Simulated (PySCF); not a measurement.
## Substituent effects on chemical shifts

Parent skeleton `[CH2:1]=[C:2]([F:3])[SiH:4]1[SiH2:5][O:6][SiH2:7]1`; one hydrogen on atom 4 is replaced by X. Hydrogens on one atom are averaged.

Computed data (PySCF 2.14.0 with density-fitted response routines): PBE0/pcSseg-1 with gauge-including orbitals, geometry from GFN2-xTB. Isolated molecule, non-relativistic Hamiltonian, fast rotation and ring inversion assumed for equivalent nuclei, one computed conformer.

Chemical shifts δ = σref − σ; 13C, 29Si, 1H against TMS; 19F vs CFCl3; H2O for 17O, all at this level.

Parent (X = H): C1 115.1, C2 179.5, F3 -87.4, Si4 -11.2, Si5/Si7 5.0, O6 64.6, H(C1) 5.37, H(Si5)/H(Si7) 5.98 ppm. Effects are Δδ = δ(X) − δ(H), positive for deshielding.

(1) Give Δδ (ppm) for X = propynyl, CHO, CH3, CHF2, COCH3, COOH, F, CH2OCH3, allyl.

(2) Which position responds most, and to which substituents?

Answers

(1) 
```tsv
X	SMILES	C1	C2	F3	Si4	Si5/Si7	O6	H(C1)	H(Si5)/H(Si7)
propynyl	C=C(F)[Si]1(C#CC)[SiH2]O[SiH2]1	-0.2	+0.9	-11.3	+0.6	+2.2	-2.5	+0.25	-0.05
CHO	C=C(F)[Si]1(C=O)[SiH2]O[SiH2]1	+4.1	-6.1	-1.3	+4.0	-4.6	+0.4	+0.65	+0.11
CH3	C=C(F)[Si]1(C)[SiH2]O[SiH2]1	-2.9	+3.5	-1.3	+30.5	+1.6	-6.8	-0.08	-0.03
CHF2	C=C(F)[Si]1(C(F)F)[SiH2]O[SiH2]1	+3.1	-5.1	-7.3	+27.4	-0.3	+0.7	+0.41	-0.01
COCH3	C=C(F)[Si]1(C(C)=O)[SiH2]O[SiH2]1	+3.2	-5.4	-2.0	-1.3	-0.8	-1.7	+0.64	+0.10
COOH	C=C(F)[Si]1(C(=O)O)[SiH2]O[SiH2]1	+3.2	-4.8	-7.2	+2.9	+0.2	-2.0	+0.74	+0.06
F	C=C(F)[Si]1(F)[SiH2]O[SiH2]1	+0.6	-2.0	-23.3	+81.1	+4.6	-7.5	+0.38	-0.06
CH2OCH3	C=C(F)[Si]1(COC)[SiH2]O[SiH2]1	+2.3	+0.0	-4.6	+39.8	+3.6	-1.5	+0.35	-0.06
allyl	C=CC[Si]1(C(=C)F)[SiH2]O[SiH2]1	-2.4	+1.8	-1.2	+38.6	+0.3	-8.7	+0.07	-0.08
```

(2) Si4: from -1.3 ppm with COCH3 to +81.1 ppm with F.

Unscaled 19F shifts against computed CFCl3 carry errors that often reach 10 to 50 ppm. Experimental scales use liquid or dissolved standards, which lie at an offset from isolated H2O (liquid H2O: subtract about 36 ppm).

Timing: 10 timed runs behind this (PBE0/pcSseg-1 NMR shielding; inputs of 14 to 21 atoms) needed 37 s to 1.9 min of wall time each (median 87 s), on one thread of Arm Neoverse N1 or Arm Neoverse V1. The hosts were shared, so the times are rough.
